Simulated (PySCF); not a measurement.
Spectrum to structure. Method used: TDDFT B3LYP/def2-SVPD, vertical, gas phase, core orbitals frozen in the response in PySCF. Geometries: PBE0-D3(BJ)/def2-SVP, one conformer each. Relativistic effects are left out although some hold elements past zinc.

```
state  E (eV)  λ (nm)       f
   S1    5.99   206.8  0.0047
   S2    6.40   193.7  0.0069
   S3    6.45   192.3   0.014
   S4    6.77   183.2   0.028
   S5    6.93   179.0  0.0050
   S6    7.05   175.9  0.0022
   S7    7.12   174.0  0.0008
   S8    7.20   172.3  0.0050
   S9    7.27   170.5   0.046
  S10    7.30   169.8  0.0038
```

Task: Which structure fits? All have the formula C7H14GeO.
A. `[GeH2]1[C@H](CC)C=C[C@@H]1OC`
B. `C=CC/C(C)=C(\C)[O][GeH3]`
C. `C=CC/C(C)=C(/C)[O][GeH3]`
D. `C[C@@H]1C[C@@H]([O][GeH3])C12CC2`

Result: D. Its S1, at 5.99 eV, is the highest among the candidates; the nearest of the others has S1 at 5.56 eV. S1 is HOMO→LUMO (94%). Löwdin shares by element: HOMO carbon 37% or more, oxygen 34% (atoms not listed hold the other 29%); LUMO germanium 40%, hydrogen 23% or more, oxygen 12% (atoms not listed hold the other 25%). At the same level the other candidates give, for their lowest levels:
- `CC[C@@H]1C=C[C@H](OC)[GeH2]1`: 5.56 eV (f 0.012); 6.01 eV (f 0.008); 6.15 eV (f 0.037); 6.45 eV (f 0.001); 6.62 eV (f 0.058); T1 4.34 eV; HOMO -6.58, LUMO -0.07 eV
- `C=CC/C(C)=C(\C)[O][GeH3]`: 4.72 eV (f 0.048); 5.02 eV (f 0.038); 5.15 eV (f 0.022); 5.79 eV (f 0.094); 5.89 eV (f 0.004); T1 3.93 eV; HOMO -5.80, LUMO -0.30 eV
- `C=CC/C(C)=C(/C)[O][GeH3]`: 4.74 eV (f 0.020); 4.98 eV (f 0.072); 5.30 eV (f 0.063); 5.84 eV (f 0.005); 6.00 eV (f 0.010); T1 3.97 eV; HOMO -5.84, LUMO -0.29 eV

Shape of the structure used: `[CH3:1][C@@H:2]1[CH2:3][C@@H:4]([O:5][GeH3:6])[C:7]12[CH2:8][CH2:9]2`: C3–C4–O5–Ge6 -159°.
Triplets come from the Tamm–Dancoff approximation.

Run times: 4 timed runs behind this (TDDFT B3LYP/def2-SVPD; inputs of 23 atoms) needed 3.9 to 11 min of wall time each, on one thread of various Arm Neoverse processors. The hosts were shared, so the times are rough.
